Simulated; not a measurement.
All-electron atom: At in [Xe] 4f14 5d9 6s2 6p6 (not the ground configuration).

Calculated with a radial shooting solver on a logarithmic mesh with Libxc functionals: scalar-relativistic Kohn-Sham, BLYP, spin-polarised, spherical densities, finite nucleus; open shells are filled with parallel spins first (spin-orbit coupling, left out, can overturn this in heavy ions); Fermi nuclear charge, rms radius 5.5391 fm.

Energy parts (eV):
part                       energy
total                  -622046.45
kinetic                 710173.61
electron-nucleus      -1557729.28
Hartree                 236713.91
exchange-correlation    -11204.69

Orbitals (lengths in bohr, moments of r in powers of bohr; r(max) is where P^2 peaks):
\begin{tabular}{lrrrrr}
orbital & occ. & eigenvalue (eV) & <r^4> & r(max) & <r^2> \\ \hline
1s up & 1 & -95872.26 & 2.954e-07 & 0.009303 & 0.0003253 \\
1s down & 1 & -95872.26 & 2.954e-07 & 0.009303 & 0.0003253 \\
2s up & 1 & -17388.33 & 0.00004197 & 0.05433 & 0.004911 \\
2s down & 1 & -17388.19 & 0.00004197 & 0.05433 & 0.004911 \\
2p up & 3 & -14796.85 & 0.00003568 & 0.04555 & 0.004236 \\
2p down & 3 & -14796.73 & 0.00003568 & 0.04555 & 0.004236 \\
3s up & 1 & -4247.452 & 0.001496 & 0.1533 & 0.03151 \\
3s down & 1 & -4247.394 & 0.001496 & 0.1533 & 0.03151 \\
3p up & 3 & -3511.864 & 0.001698 & 0.1542 & 0.03293 \\
3p down & 3 & -3511.799 & 0.001698 & 0.1542 & 0.03293 \\
3d up & 5 & -2794.112 & 0.001304 & 0.1257 & 0.02731 \\
3d down & 5 & -2794.008 & 0.001304 & 0.1257 & 0.02731 \\
4s up & 1 & -1004.974 & 0.03185 & 0.3434 & 0.1489 \\
4s down & 1 & -1004.839 & 0.03185 & 0.3434 & 0.1489 \\
4p up & 3 & -763.9412 & 0.04310 & 0.3635 & 0.1713 \\
4p down & 3 & -763.8148 & 0.04308 & 0.3635 & 0.1713 \\
4d up & 5 & -495.0832 & 0.05654 & 0.3683 & 0.1903 \\
4d down & 5 & -494.9367 & 0.05649 & 0.3683 & 0.1903 \\
4f up & 7 & -200.9147 & 0.08061 & 0.3274 & 0.2069 \\
4f down & 7 & -200.7412 & 0.08034 & 0.3274 & 0.2067 \\
5s up & 1 & -192.4540 & 0.6803 & 0.7354 & 0.6922 \\
5s down & 1 & -191.7419 & 0.6790 & 0.7349 & 0.6914 \\
5p up & 3 & -122.5321 & 1.156 & 0.8180 & 0.8913 \\
5p down & 3 & -121.7162 & 1.157 & 0.8174 & 0.8910 \\
5d up & 5 & -44.4023 & 3.099 & 0.9584 & 1.394 \\
5d down & 4 & -43.5924 & 3.140 & 0.9582 & 1.401 \\
6s up & 1 & -21.2374 & 24.57 & 1.677 & 4.040 \\
6s down & 1 & -20.9627 & 25.06 & 1.683 & 4.078 \\
6p up & 3 & -7.5166 & 88.43 & 2.092 & 7.287 \\
6p down & 3 & -7.4081 & 90.59 & 2.102 & 7.372 \\
\end{tabular}

The highest occupied level is 6p down at -7.408 eV. Summed over all electrons, <r^2> = 78.10 bohr^2, which gives a Langevin (diamagnetic) susceptibility term of -61.9 x 10^-6 cm^3/mol. Spin moment in Bohr magnetons: 1. The spin density at the nucleus is -0.731 e/bohr^3 (1s -0.207, 2s -1.775, 3s 0.092, 4s 1.885, 5s -8.933, 6s 8.207). The density falls to 0.001 e/bohr^3 at r = 4.63 bohr.

Timing: the calculation behind this needed 0.31 s on one thread (processor not recorded).
